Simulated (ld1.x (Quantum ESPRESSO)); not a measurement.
# Logarithmic derivatives: curium, ultrasoft

* Element: Cm (Z = 96)
* Generator: ld1.x (Quantum ESPRESSO) 7.5
* Type: ultrasoft
* Functional: PBE
* Relativity: non-relativistic
* Frozen core: [Xe] 4f14 5d10
* Valence charge: 18
* Reference configuration: 5f8 6s2 6p6 6d0 7s2 7p0
* Partial waves: 6s (bound): rcut 2.05, rcutus 2.65 bohr; 7s (bound): rcut 2.05, rcutus 2.65 bohr; 6p (bound): rcut 2.40, rcutus 2.50 bohr; 7p (bound, empty): rcut 2.40, rcutus 2.50 bohr; 6d (bound, empty): rcut 2.80, rcutus 3.90 bohr; 6d channel at 0.35 Ry: rcut 2.80, rcutus 3.90 bohr; 5f (bound): rcut 1.20, rcutus 1.40 bohr; 5f channel at 0.65 Ry: rcut 1.20, rcutus 1.40 bohr
* Local potential: all-electron potential smoothed inside 3.75 bohr (lloc = -1)
* Core correction: Bessel-smoothed model core inside 1.15 bohr
* Augmentation charge: built from norm-conserving waves at rcut, not smoothed further

The phase is arctan(r·u′/u) with u = r·R(r), unwrapped; energies in Ry, scanned from -5 to 5 Ry. A pole is an energy at which the radial function vanishes at the test radius. The pseudo phase is shifted by a multiple of π to meet the all-electron one at the reference energy, and phase errors are pseudo minus all-electron; the curves can meet again beyond the range given. Levels narrower than the energy grid can be missing from the lists of poles. n/a: not evaluated, since a narrow level or a reset projector energy made the automatic matching unsafe.

| channel | radius (bohr) | reference energy (Ry) | poles, all-electron | poles, pseudo | unbroken range about the reference energy with phases within 0.05 rad | phase error 1 Ry above the reference energy (rad) |
| --- | --- | --- | --- | --- | --- | --- |
| s | 4.23 | -0.24 | 0.68, 4.36 | 0.51, 1.59 | n/a | n/a |
| p | 4.23 | -0.10 | -1.58, 1.26 | -1.65, 1.99 | n/a | n/a |
| d | 4.23 | -0.19 | 0.03, 2.52 | -0.03, 2.27 | not even at the reference energy | -0.115 |
| f | 4.23 | -0.75 | 1.66, 4.65 | 1.63 | n/a | n/a |

A Bessel basis up to 400 Ry misses an occupied level by 0.22 Ry, so cutoffs and ghosts were not judged. The potential misses its own reference levels by up to 1.0 eV.

Phases in the s channel:

```
E (Ry)  all-electron   pseudo
 -5.00         1.459    1.459
 -4.48         1.452    1.452
 -3.96         1.443    1.443
 -3.44         1.432    1.431
 -2.92         1.415    1.412
 -2.40        -1.738   -1.739
 -1.88        -1.770   -1.770
 -1.36        -1.822   -1.820
 -0.84        -1.950   -1.931
 -0.32        -2.787   -2.444
  0.20        -4.505   -4.397
  0.72        -4.723   -5.546
  1.24        -4.835   -7.782
  1.76        -5.010   -7.878
  2.28        -6.153   -7.945
  2.80        -7.563   -8.033
  3.32        -7.741   -8.260
  3.84        -7.810   -9.891
  4.36        -7.854  -10.729
  4.88        -7.892  -10.871
```

Time and hardware: the run behind this took 2.2 s (wall time) on one thread (processor not recorded).
